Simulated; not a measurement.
Reactions of C$_{2}$H$_{7}$NO, SMILES `COCN`.

Isolated molecules relaxed with PBE0-D4/def2-TZVP; ΔE leaves out vibrations. CCSD(T)/CBS is the MP2 limit (def2-TZVPP, def2-QZVPP) plus CCSD(T) − MP2 in def2-TZVPP, frozen cores. Small cases extrapolate CCSD(T) itself. DFT in def2-TZVPP. Each species was taken in one conformer, which may not be the lowest.

```
                               reaction  CCSD(T)/CBS(def2) (kcal/mol)
            `COCN` + H₂S → `COCS` + NH₃                             ?
 `COCN` + `C#CNC` → `C#CN(C)CN` + CH₃OH                          -2.7
       `COCN` + CH₃NH₂ → `CNCN` + CH₃OH                           0.1
`COCN` + `CC(=O)O` → `COCOC(C)=O` + NH₃                           0.9
```

Q: Fill in the missing values. (Best estimate.)

A: the program gave: `COCN` + H₂S → `COCS` + NH₃: -2.1 kcal/mol.

Largest T1 diagnostic: 0.015, for `CC(=O)O`.

Extrapolated directly: `COCN` + H₂S → `COCS` + NH₃.

Wall-clock times of runs on species here: CCSD(T)/def2-QZVPP single point (5 runs), 8 to 87 s each. They ran on 2 threads of AMD EPYC 7R13 (where recorded), plus one NVIDIA H100 GPU for 2 of the runs. Some shared hosts and GPUs; development build.
